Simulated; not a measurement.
Reactions of CH5ClFGeN, SMILES `C[NH][GeH]([F])[Cl]`.

Isolated molecules relaxed with PBE0-D4/def2-TZVP; ΔE leaves out vibrations. CBS: MP2 limit from def2 TZ/QZ plus the TZ coupled-cluster correction, frozen cores. This one scheme is used for every species. DFT in def2-TZVPP. Elements past krypton have def2 core potentials. For Ge, Mo outer-core shells are correlated without core-valence functions, which leaves a few kJ/mol of doubt a bond. Scalar relativity is left out up to krypton. One conformer a species, not always the lowest.

```tsv
reaction	r2SCAN-D4 (kJ/mol)	CCSD(T)/CBS(def2) (kJ/mol)
`C[NH][GeH]([F])[Cl]` → `[F][Ge][Cl]` + CH₃NH₂	70	65
`C[NH][GeH]([F])[Cl]` + `C=N` → `C=[N][GeH]([F])[Cl]` + CH₃NH₂	6	9
`C[NH][GeH]([F])[Cl]` → `[CH3][Ge]([NH2])([F])[Cl]`	-91	-91
`C[NH][GeH]([F])[Cl]` + `[SiH3]N[SiH3]` → `[F][GeH]([Cl])[N]([SiH3])[SiH3]` + CH₃NH₂	-9	-13
`C[NH][GeH]([F])[Cl]` + CH₃OH → `C[O][GeH]([F])[Cl]` + CH₃NH₂	-18	-14
`C[NH][GeH]([F])[Cl]` + `[CH3][GeH]([SH])[Cl]` → `C[S][GeH]([CH3])[Cl]` + `[NH2][GeH]([F])[Cl]`	-22	-24
`C[NH][GeH]([F])[Cl]` + `CB(C)F` → `C[NH][GeH2][F]` + `CB(F)CCl`	159	153
`C[NH][GeH]([F])[Cl]` + `C[O][Mo](=[O])(=[O])[O]C` → `C[NH][GeH]([Cl])[O]C` + `C[O][Mo](=[O])(=[O])[F]`	12	12
`C[NH][GeH]([F])[Cl]` + H₂ → `C[NH][GeH2][Cl]` + H–F	56	43
`C[NH][GeH]([F])[Cl]` → `[F][GeH2][Cl]` + `C=N`	156	151
```

Largest T1 diagnostic: 0.024, for `C[O][Mo](=[O])(=[O])[F]`.

Wall-clock times of runs on species here: PBE0-D4/def2-TZVP vibrational analysis (21 runs), 0.15 s to 5.3 min each. They ran on 2 to 4 threads of various AMD EPYC, Arm Neoverse and Intel Xeon processors (where recorded), plus one NVIDIA H100 GPU for 5 of the runs. Some shared hosts and GPUs; development build.
